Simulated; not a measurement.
Results of a calculation; reference values are marked as such.
All-electron atom: Pb43+ in [Kr] 4d3 (the NIST ground configuration).

Level of theory: non-relativistic Kohn-Sham, TPSS, spin-polarised, spherical densities, point nucleus; open shells are filled with parallel spins first (spin-orbit coupling, left out, can overturn this in heavy ions); meta-GGA in the generalised Kohn-Sham scheme; relativity is left out, which matters for an element this heavy (a radial shooting solver on a logarithmic mesh with Libxc functionals).

Energy parts (hartree):
| part | energy |
|---|---|
| total | -18318.4498 |
| kinetic | 18316.2354 |
| electron-nucleus | -40385.7577 |
| Hartree | 4031.9083 |
| exchange-correlation | -280.8357 |

Orbitals (lengths in bohr, moments of r in powers of bohr; r(max) is where P^2 peaks):
orbital  occ.  eigenvalue (hartree)   r(max)
1s down     1             -2979.118  0.01225
1s up       1             -2979.117  0.01225
2s up       1             -563.8013  0.06647
2s down     1             -563.6479  0.06647
2p up       3             -545.5972  0.05155
2p down     3             -545.4831  0.05155
3s up       1             -188.5237   0.1799
3s down     1             -188.4688   0.1799
3p up       3             -180.1135   0.1690
3p down     3             -180.0473   0.1690
3d up       5             -164.7181   0.1325
3d down     5             -164.5925   0.1326
4s up       1             -88.21519   0.3760
4s down     1             -87.84058   0.3760
4p up       3             -84.43969   0.3711
4p down     3             -84.06045   0.3712
4d up       3             -77.75307   0.3540
4d down     0             -77.36616   0.3541
4f up       0             -69.56138   0.2908
4f down     0             -69.23755   0.2899
5s up       0             -50.80175   0.6671
5s down     0             -50.65806   0.6682
5p up       0             -48.97053   0.6704
5p down     0             -48.82815   0.6716
5d up       0             -45.80273   0.6704
5d down     0             -45.66447   0.6717

The highest occupied level is 4d up at -2115.8 eV. The density falls to 0.001 e/bohr^3 at r = 0.99 bohr. The spin density at the nucleus is -4.103 e/bohr^3 (1s -0.056, 2s -6.572, 3s -4.426, 4s 6.952).

The run behind this needed 0.12 s of wall time on one thread (processor not recorded).
